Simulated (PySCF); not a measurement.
The numbers are results of PBE0-D4/def2-TZVP // PBE0-D4/def2-SVP run with PySCF 2.14.0, not measurements. Isolated molecules, 0 K electronic values unless said otherwise. One relaxed conformer stands for a flexible species; it need not be the lowest. Excitations are Tamm–Dancoff values on a coarser integration grid. The basis has no diffuse functions, so Rydberg states are missing or too high.

Reference species (SMILES): `C[O][In]([O]C)[N](C)C` (neutral, multiplicity 1).

```
Quantity                  Value
----------------------  -------
T1 excitation (TDA)     2.98 eV
S1 oscillator strength    0.008
S1 excitation (TDA)     3.38 eV
```

Changed species: `C[N](C)[In]([N](C)C)[N](C)C` (3 of 3 OCH3 replaced by N(CH3)2; the reference has 1 of 3 OCH3 replaced by N(CH3)2).

**Question.** Predict the effect on the T1 excitation (TDA), S1 oscillator strength and S1 excitation (TDA).

**Answer.** the T1 excitation (TDA) goes up by 0.27 eV, to 3.25 eV; the S1 oscillator strength stays essentially unchanged; the S1 excitation (TDA) rises by 0.25 eV, to 3.63 eV.
